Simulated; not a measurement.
Reactions of CH7BFGaSi, SMILES `B[CH]([GaH2])[SiH2]F`.

Gas-phase electronic energies from the program, PBE0-D4/def2-TZVP geometries. CBS: MP2 limit from def2 TZ/QZ plus the TZ coupled-cluster correction, frozen cores. This one scheme is used for every species. DFT in def2-TZVPP. For Ga outer-core shells are correlated without core-valence functions, which leaves a few kJ/mol of doubt a bond. Scalar relativity is left out up to krypton. One conformer a species, not always the lowest. Close contacts that the SMILES don't draw, and that count in the energies: Ga···O 2.20 Å in `O[Si](O)(O)[O][GaH2]`.

```
                                                                         reaction  PBE-D4 (kJ/mol)  HF/CBS(def2) (kJ/mol)  ωB97M-V (kJ/mol)  PBE0-D4 (kJ/mol)
                        `B[CH]([GaH2])[SiH2]F` + H₂S → `[SH][GaH2]` + `BC[SiH2]F`              -73                    -94               -73               -74
     `B[CH]([GaH2])[SiH2]F` + `O[SiH](S)Cl` → `S[SiH](Cl)[O][GaH2]` + `BC[SiH2]F`              -54                    -90               -62               -56
       `B[CH]([GaH2])[SiH2]F` + `[F][GaH][F]` → `[F][GaH][GaH2]` + `BC(F)[SiH2]F`              176                    190               191               186
`B[CH]([GaH2])[SiH2]F` + orthosilicic acid → `O[Si](O)(O)[O][GaH2]` + `BC[SiH2]F`              -57                    -77               -66               -59
```

(1) Give the CCSD(T)/CBS values in the same order. (Estimate.)

Largest T1 diagnostic: 0.015, for `[F][GaH][F]`.

## Answers

(1) The calculation gave: -68, -57, 207, -60 kJ/mol.

Wall times of runs on species here (3 to 12 atoms): PBE-D4/def2-TZVPP single point (11 runs), 0.2 to 8.5 s each on 2 to 4 threads, plus one NVIDIA H100 GPU for one of the runs; PBE0-D4/def2-TZVP vibrational analysis (10 runs), 2.9 s to 4.1 min each on 2 to 4 threads, plus one NVIDIA H100 GPU for one of the runs. They ran on various AMD EPYC and Arm Neoverse processors (where recorded). Some hosts and some GPUs were shared, and the program was a development build.
